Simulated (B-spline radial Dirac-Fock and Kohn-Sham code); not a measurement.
## Compton profile of Db⁶⁵⁺

System: the Db⁶⁵⁺ ion, configuration [Kr] 4d4 (predicted ground configuration).

Input of the calculation (task.json; shells as n, l, electrons):

```json
{"items": [{
  "Z": 105,
  "q": 65,
  "cfg": [[1, 0, 2], [2, 0, 2], [2, 1, 6], [3, 0, 2], [3, 1, 6], [3, 2, 10], [4, 0, 2], [4, 1, 6], [4, 2, 4]],
  "A": 268,
  "rrms": 5.9599,
  "do": ["scatter"],
  "s": [0.0, 0.08, 0.09, 0.11, 0.14, 0.16, 0.2, 0.24, 0.29, 0.35, 0.43, 0.52, 0.62, 0.75, 0.91, 1.1, 1.34, 1.62, 1.96, 2.37, 2.87, 3.47, 4.2],
  "pz": [0, 0.1, 0.2, 0.3, 0.4, 0.5, 0.6, 0.8, 1.0, 1.2, 1.4, 1.6, 1.8, 2.0, 2.5, 3.0, 4.0, 5.0, 7.0, 10.0, 15.0, 20.0, 30.0, 40.0, 60.0, 100.0],
  "hv_scatter": [2000, 5000, 8047.8, 10000, 20000, 100000, 200000, 500000]
}]}
```

Command: `python xray_run.py task.json out`

These are calculated numbers from a radial B-spline solver; the model is the impulse approximation on Dirac-Fock orbitals of the configuration average with a finite nucleus. pz is in atomic units of momentum; subshell profiles are per electron, for a selection of subshells; open shells are spread over both j values by their weights.

| pz | J total | J 2s1/2 | J 2p3/2 | J 3d5/2 | J 4d5/2 |
| --- | --- | --- | --- | --- | --- |
| 0 | 1.261 | 0.0216 | 0.0130 | 0.0209 | 0.0418 |
| 0.6 | 1.258 | 0.0216 | 0.0130 | 0.0209 | 0.0418 |
| 0.8 | 1.256 | 0.0216 | 0.0130 | 0.0209 | 0.0418 |
| 1 | 1.253 | 0.0215 | 0.0130 | 0.0209 | 0.0418 |
| 1.2 | 1.250 | 0.0215 | 0.0130 | 0.0209 | 0.0418 |
| 1.4 | 1.246 | 0.0215 | 0.0130 | 0.0209 | 0.0418 |
| 1.6 | 1.242 | 0.0215 | 0.0130 | 0.0209 | 0.0418 |
| 1.8 | 1.237 | 0.0214 | 0.0130 | 0.0209 | 0.0418 |
| 2 | 1.231 | 0.0214 | 0.0130 | 0.0209 | 0.0418 |
| 2.5 | 1.214 | 0.0213 | 0.0130 | 0.0209 | 0.0418 |
| 3 | 1.193 | 0.0212 | 0.0130 | 0.0209 | 0.0418 |
| 4 | 1.139 | 0.0209 | 0.0130 | 0.0209 | 0.0414 |
| 5 | 1.071 | 0.0205 | 0.0130 | 0.0209 | 0.0406 |
| 7 | 0.9095 | 0.0196 | 0.0130 | 0.0208 | 0.0361 |
| 10 | 0.6805 | 0.0177 | 0.0129 | 0.0202 | 0.0228 |
| 15 | 0.4476 | 0.0139 | 0.0123 | 0.0174 | 0.00559 |
| 20 | 0.3075 | 0.0101 | 0.0112 | 0.0126 | 0.00274 |
| 30 | 0.1451 | 0.00428 | 0.00806 | 0.00465 | 0.00195 |
| 40 | 0.07572 | 0.00156 | 0.00497 | 0.00141 | 0.000705 |
| 60 | 0.02663 | 0.000504 | 0.00154 | 0.000137 | 7.13e-05 |
| 100 | 0.006860 | 0.000402 | 0.000158 | 3.33e-06 | 1.67e-06 |

J(0) = 1.261. The 4p3/2 subshell gives the largest part, 18 %.

Mean momentum ⟨p⟩ by subshell (a.u.): 1s1/2 148, 2s1/2 52.4, 2p1/2 67.1, 2p3/2 48.4, 3s1/2 25.5, 3p1/2 30.2, 3p3/2 24.8, 3d3/2 29.6, 3d5/2 28.2, 4s1/2 15.3, 4p1/2 17.1, 4p3/2 15.1, 4d3/2 17.1, 4d5/2 16.6.
